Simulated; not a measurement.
Ce, 58 electrons, occupied as [Xe] 4f1 6s2 6p1 (not the ground configuration).

Calculated with a radial shooting solver on a logarithmic mesh with Libxc functionals: scalar-relativistic Kohn-Sham, PBE, spin-polarised, spherical densities, point nucleus; open shells are filled with parallel spins first (spin-orbit coupling, left out, can overturn this in heavy ions).

Energy parts (eV):
part                      energy
total                 -241103.32
kinetic                255560.40
electron-nucleus      -583869.12
Hartree                 92894.92
exchange-correlation    -5689.51

Orbitals (lengths in bohr, moments of r in powers of bohr; r(90%) holds 90 % of the orbital's charge):
orbital,occ.,eigenvalue (eV),r(90%),<1/r>,<r^2>
1s up,1,-40274.27,0.0443,63.35,0.0008207
1s down,1,-40274.26,0.0443,63.35,0.0008207
2s up,1,-6451.103,0.163,14.60,0.01306
2s down,1,-6451.100,0.163,14.60,0.01306
2p up,3,-5777.697,0.150,13.83,0.01041
2p down,3,-5777.692,0.150,13.83,0.01041
3s up,1,-1391.671,0.409,5.300,0.08871
3s down,1,-1391.415,0.409,5.301,0.08868
3p up,3,-1177.537,0.414,5.018,0.08874
3p down,3,-1177.281,0.414,5.019,0.08871
3d up,5,-873.4506,0.396,4.760,0.07582
3d down,5,-873.2507,0.396,4.760,0.07578
4s up,1,-284.3751,0.915,2.211,0.4582
4s down,1,-283.6220,0.915,2.211,0.4580
4p up,3,-214.4900,0.981,2.039,0.5176
4p down,3,-213.7265,0.981,2.039,0.5174
4d up,5,-113.9303,1.12,1.778,0.6423
4d down,5,-113.1533,1.12,1.778,0.6423
5s up,1,-43.8112,2.16,0.8777,2.551
5s down,1,-43.2882,2.17,0.8743,2.567
5p up,3,-26.2062,2.52,0.7530,3.413
5p down,3,-25.8012,2.53,0.7493,3.438
4f up,1,-8.7197,1.85,1.221,1.527
4f down,0,-8.0163,1.88,1.215,1.559
5d up,0,-5.1750,4.27,0.4830,8.769
6s up,1,-5.1551,5.94,0.3053,18.97
5d down,0,-4.8791,4.19,0.4861,8.540
6s down,1,-4.6759,5.92,0.3100,18.70
6p up,1,-2.3905,7.71,0.2361,31.34
6p down,0,-1.8527,7.86,0.2348,32.26

The highest occupied level is 6p up at -2.390 eV. The configuration is held as typed, so some empty levels lie below it. The density falls to 0.001 e/bohr^3 at r = 5.75 bohr.

Time and hardware: the calculation behind this took 0.35 s (wall time) on one thread (processor not recorded).
